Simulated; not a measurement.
# Nudged elastic band run: CH$_{8}$ClNSi

Input file:

```yaml
crystal:
  periodic: [false, false, false]
  atoms:
    - { symbol: Si, position_ang: [-1.152923, 0.916495, 0.492676] }
    - { symbol: "N", position_ang: [-0.134516, -0.501358, 0.120304] }
    - { symbol: C, position_ang: [0.508695, -0.618558, -1.194768] }
    - { symbol: H, position_ang: [-2.354048, 1.028425, -0.413746] }
    - { symbol: H, position_ang: [-0.295408, 2.13192, 0.311548] }
    - { symbol: H, position_ang: [-1.607331, 0.750732, 1.911111] }
    - { symbol: H, position_ang: [1.162829, -0.32324, 1.128607] }
    - { symbol: Cl, position_ang: [2.307886, -0.068847, 1.840195] }
    - { symbol: H, position_ang: [-0.547928, -1.391618, 0.425841] }
    - { symbol: H, position_ang: [1.063452, 0.316583, -1.411975] }
    - { symbol: H, position_ang: [-0.205246, -0.801383, -2.028874] }
    - { symbol: H, position_ang: [1.254438, -1.439052, -1.18102] }
basis:
  gaussian: { orbitals: def2-SVP }
hamiltonian:
  xc: pbe
neb:
  order_check: false
  images: 5
  f_tol: 0.03
  max_iterations: 60
  final_atoms:
    - { symbol: Si, position_ang: [-0.72197942, 1.413222, 0.90329761] }
    - { symbol: "N", position_ang: [0.04996895, -0.93285157, 0.13098524] }
    - { symbol: C, position_ang: [0.63691235, -0.98470666, -1.20744441] }
    - { symbol: H, position_ang: [-1.23942892, 1.30834385, -0.50249567] }
    - { symbol: H, position_ang: [-1.1638586, 2.78724568, 1.36666007] }
    - { symbol: H, position_ang: [-1.32511618, 0.47402005, 1.90841619] }
    - { symbol: H, position_ang: [0.74313534, -1.19526599, 0.84406703] }
    - { symbol: Cl, position_ang: [1.37475306, 1.6362918, 1.06014234] }
    - { symbol: H, position_ang: [-0.73276287, -1.59450024, 0.22033635] }
    - { symbol: H, position_ang: [1.47834193, -0.26512554, -1.25405859] }
    - { symbol: H, position_ang: [-0.11636529, -0.66035493, -1.95430071] }
    - { symbol: H, position_ang: [1.01629964, -1.98621945, -1.51570645] }
  initial_path:
    images:
      - { positions_ang: [[-1.152923, 0.916495, 0.492676], [-0.134516, -0.501358, 0.120304], [0.508695, -0.618558, -1.194768], [-2.354048, 1.028425, -0.413746], [-0.295408, 2.13192, 0.311548], [-1.607331, 0.750732, 1.911111], [1.162829, -0.32324, 1.128607], [2.307886, -0.068847, 1.840195], [-0.547928, -1.391618, 0.425841], [1.063452, 0.316583, -1.411975], [-0.205246, -0.801383, -2.028874], [1.254438, -1.439052, -1.18102]] }
      - { positions_ang: [[-1.04130776, 0.96073671, 0.59241669], [-0.05749197, -0.573094, 0.09802242], [0.50492944, -0.65426214, -1.24051338], [-2.20205864, 1.00236358, -0.3506408], [-0.23701104, 2.17445756, 0.33804648], [-1.56584504, 0.7279058, 1.95085701], [1.13592044, -0.39099785, 1.06259574], [1.95669884, 0.19802806, 1.94048693], [-0.50575077, -1.44355867, 0.38738576], [1.06778533, 0.26847021, -1.45378916], [-0.26259027, -0.77735702, -2.01514858], [1.20662146, -1.49259322, -1.30982012]] }
      - { positions_ang: [[-0.92969253, 1.00497841, 0.69215738], [0.01953205, -0.64483001, 0.07574084], [0.50116388, -0.68996629, -1.28625876], [-2.05006929, 0.97630216, -0.28753559], [-0.17861408, 2.21699512, 0.36454497], [-1.52435908, 0.7050796, 1.99060303], [1.10901188, -0.4587557, 0.99658448], [1.60551168, 0.46490311, 2.04077887], [-0.46357355, -1.49549935, 0.34893051], [1.07211866, 0.22035741, -1.49560332], [-0.31993454, -0.75333103, -2.00142316], [1.15880491, -1.54613443, -1.43862024]] }
      - { positions_ang: [[-0.81807729, 1.04922012, 0.79189807], [0.09655608, -0.71656601, 0.05345927], [0.49739833, -0.72567043, -1.33200415], [-1.89807993, 0.95024073, -0.22443039], [-0.12021712, 2.25953267, 0.39104345], [-1.48287311, 0.6822534, 2.03034904], [1.08210332, -0.52651355, 0.93057322], [1.25432451, 0.73177817, 2.1410708], [-0.42139632, -1.54744002, 0.31047527], [1.07645199, 0.17224462, -1.53741748], [-0.37727881, -0.72930505, -1.98769774], [1.11098837, -1.59967565, -1.56742036]] }
      - { positions_ang: [[-0.78604467, 1.17055408, 0.82903125], [0.08102704, -0.7886612, 0.07930126], [0.543903, -0.81201584, -1.29048423], [-1.6785296, 1.06960844, -0.31711882], [-0.46809761, 2.43543701, 0.71624899], [-1.43028747, 0.61284228, 1.98970476], [0.96911399, -0.74943103, 0.90173782], [1.29446736, 1.03328271, 1.78076131], [-0.52518517, -1.56312676, 0.28042896], [1.2104153, 0.02645457, -1.44296452], [-0.29030764, -0.70632167, -1.97656539], [1.07942546, -1.72852359, -1.55018239]] }
      - { positions_ang: [[-0.75401205, 1.29188804, 0.86616443], [0.065498, -0.86075638, 0.10514325], [0.59040767, -0.89836125, -1.24896432], [-1.45897926, 1.18897614, -0.40980725], [-0.8159781, 2.61134134, 1.04145453], [-1.37770183, 0.54343116, 1.94906047], [0.85612467, -0.97234851, 0.87290243], [1.33461021, 1.33478726, 1.42045182], [-0.62897402, -1.5788135, 0.25038265], [1.34437862, -0.11933549, -1.34851155], [-0.20333647, -0.6833383, -1.96543305], [1.04786255, -1.85737152, -1.53294442]] }
      - { positions_ang: [[-0.72197942, 1.413222, 0.90329761], [0.04996895, -0.93285157, 0.13098524], [0.63691235, -0.98470666, -1.20744441], [-1.23942892, 1.30834385, -0.50249567], [-1.1638586, 2.78724568, 1.36666007], [-1.32511618, 0.47402005, 1.90841619], [0.74313534, -1.19526599, 0.84406703], [1.37475306, 1.6362918, 1.06014234], [-0.73276287, -1.59450024, 0.22033635], [1.47834193, -0.26512554, -1.25405859], [-0.11636529, -0.66035493, -1.95430071], [1.01629964, -1.98621945, -1.51570645]] }
```

Run as:

```bash
$ dft run input.yaml --threads 2 --pin off --max-ram 3072MiB --backend cpu --events-out ev --progress --plain --runs-dir out
```

Output, in part (warnings, iteration lines, the closing report on the highest movable image, with atoms numbered from 0):

```
NEB end point (image 0): max|allowed force component| = 1.206e-2 eV/Å (the criterion of neb.relax_end_points is 1.000e-2)
NEB end point (image 6): max|allowed force component| = 8.606e-3 eV/Å (the criterion of neb.relax_end_points is 1.000e-2)
NEB iter   1: max|band force component| = 5.111e0 eV/Å  barrier→ = 1.2780 eV  barrier← = 1.5955 eV  Δτ_max = 0.2000 Å  (192 SCF iters)
NEB iter   2: max|band force component| = 2.150e0 eV/Å  barrier→ = 0.5062 eV  barrier← = 0.8237 eV  Δτ_max = 0.2000 Å  (141 SCF iters)
NEB iter   3: max|band force component| = 5.336e0 eV/Å  barrier→ = 0.6313 eV  barrier← = 0.9488 eV  Δτ_max = 0.0997 Å  (148 SCF iters)
NEB iter   4: max|band force component| = 9.843e-1 eV/Å  barrier→ = 0.2627 eV  barrier← = 0.5802 eV  Δτ_max = 0.0785 Å  (141 SCF iters)
NEB iter   5: max|band force component| = 4.088e-1 eV/Å  barrier→ = 0.2446 eV  barrier← = 0.5621 eV  CI = image 2  Δτ_max = 0.1435 Å  (140 SCF iters)
NEB iter   6: max|band force component| = 3.964e-1 eV/Å  barrier→ = 0.2409 eV  barrier← = 0.5584 eV  CI = image 2  Δτ_max = 0.0816 Å  (142 SCF iters)
NEB iter   7: max|band force component| = 2.450e-1 eV/Å  barrier→ = 0.2231 eV  barrier← = 0.5406 eV  CI = image 2  Δτ_max = 0.1353 Å  (143 SCF iters)
NEB iter   8: max|band force component| = 6.264e-1 eV/Å  barrier→ = 0.2362 eV  barrier← = 0.5537 eV  CI = image 2  Δτ_max = 0.0677 Å  (139 SCF iters)
NEB iter   9: max|band force component| = 4.220e-1 eV/Å  barrier→ = 0.2209 eV  barrier← = 0.5384 eV  CI = image 2  Δτ_max = 0.1134 Å  (141 SCF iters)
NEB iter  10: max|band force component| = 1.992e-1 eV/Å  barrier→ = 0.2077 eV  barrier← = 0.5252 eV  CI = image 2  Δτ_max = 0.0770 Å  (139 SCF iters)
NEB iter  11: max|band force component| = 9.975e-2 eV/Å  barrier→ = 0.2057 eV  barrier← = 0.5232 eV  CI = image 2  Δτ_max = 0.1318 Å  (143 SCF iters)
NEB iter  12: max|band force component| = 1.953e-1 eV/Å  barrier→ = 0.2018 eV  barrier← = 0.5193 eV  CI = image 2  Δτ_max = 0.0656 Å  (140 SCF iters)
NEB iter  13: max|band force component| = 7.881e-2 eV/Å  barrier→ = 0.1972 eV  barrier← = 0.5147 eV  CI = image 2  Δτ_max = 0.1288 Å  (140 SCF iters)
NEB iter  14: max|band force component| = 1.951e-1 eV/Å  barrier→ = 0.1942 eV  barrier← = 0.5117 eV  CI = image 2  Δτ_max = 0.0528 Å  (137 SCF iters)
NEB iter  15: max|band force component| = 8.132e-2 eV/Å  barrier→ = 0.1922 eV  barrier← = 0.5097 eV  CI = image 2  Δτ_max = 0.0650 Å  (142 SCF iters)
NEB iter  16: max|band force component| = 1.583e-1 eV/Å  barrier→ = 0.1918 eV  barrier← = 0.5093 eV  CI = image 2  Δτ_max = 0.0327 Å  (142 SCF iters)
NEB iter  17: max|band force component| = 8.390e-2 eV/Å  barrier→ = 0.1914 eV  barrier← = 0.5089 eV  CI = image 2  Δτ_max = 0.0327 Å  (144 SCF iters)
NEB iter  18: max|band force component| = 6.192e-2 eV/Å  barrier→ = 0.1910 eV  barrier← = 0.5085 eV  CI = image 2  Δτ_max = 0.0150 Å  (139 SCF iters)
NEB iter  19: max|band force component| = 1.762e-2 eV/Å  barrier→ = 0.1909 eV  barrier← = 0.5084 eV  CI = image 2  Δτ_max = 0.0000 Å  (279 SCF iters)
Total energy: -23036.71201256 eV, -846.5835516173 hartree
Atom 0 at    -0.897335     0.903618     0.684688 Å, force    -0.000979     0.001993     0.006471 eV/Å
Atom 1 at    -0.042714    -0.695073     0.119522 Å, force     0.004772    -0.000488    -0.002315 eV/Å
Atom 2 at     0.595760    -0.617933    -1.215210 Å, force    -0.005154     0.003131    -0.003135 eV/Å
Atom 3 at    -2.190423     0.694858    -0.093420 Å, force    -0.000229     0.000822    -0.000780 eV/Å
Atom 4 at    -0.277198     2.126871     0.103732 Å, force    -0.000277     0.001521    -0.000564 eV/Å
Atom 5 at    -1.272926     0.830875     2.124966 Å, force    -0.001996    -0.001136    -0.000888 eV/Å
Atom 6 at     0.762569    -0.636535     0.882933 Å, force     0.001886    -0.000489     0.005294 eV/Å
Atom 7 at     1.666801     0.686241     1.793762 Å, force    -0.000606    -0.003006    -0.002961 eV/Å
Atom 8 at    -0.657957    -1.519265     0.211947 Å, force    -0.001043     0.002462    -0.003373 eV/Å
Atom 9 at     1.406713     0.131491    -1.129655 Å, force     0.000518    -0.001038    -0.003089 eV/Å
Atom 10 at    -0.130097    -0.309870    -1.993095 Å, force    -0.001064    -0.002857     0.000297 eV/Å
Atom 11 at     1.036707    -1.595179    -1.490273 Å, force     0.004173    -0.000913     0.005044 eV/Å
Dipole moment:    -0.649139    -0.656425    -0.804932 e Å
```

It converged. A vibrational analysis at the climbing image gives one clearly imaginary mode, 117i cm⁻¹: a first-order saddle point. The orbitals stay closed-shell, which can raise the energy where a bond breaks towards radicals; this wasn't checked here.

Final band (atoms are numbered from 1 in the order of the input):

```tsv
image	path coordinate (Å)	energy (eV)	Si1–N2 (Å)	H7–Cl8 (Å)	Si1–Cl8 (Å)
0	0.00	0.000	1.78	1.37	3.84
1	0.90	0.031	1.80	1.40	3.47
2	1.80	0.191	1.90	1.84	2.80
3	2.55	0.134	2.01	2.27	2.36
4	3.30	0.029	2.15	2.48	2.24
5	4.04	-0.214	2.34	2.70	2.16
6	4.79	-0.318	2.59	2.91	2.11
```

Time of the run: 5.1 min on 2 threads of Arm Neoverse N1, with other jobs on the host, peak memory 0.14 GiB.
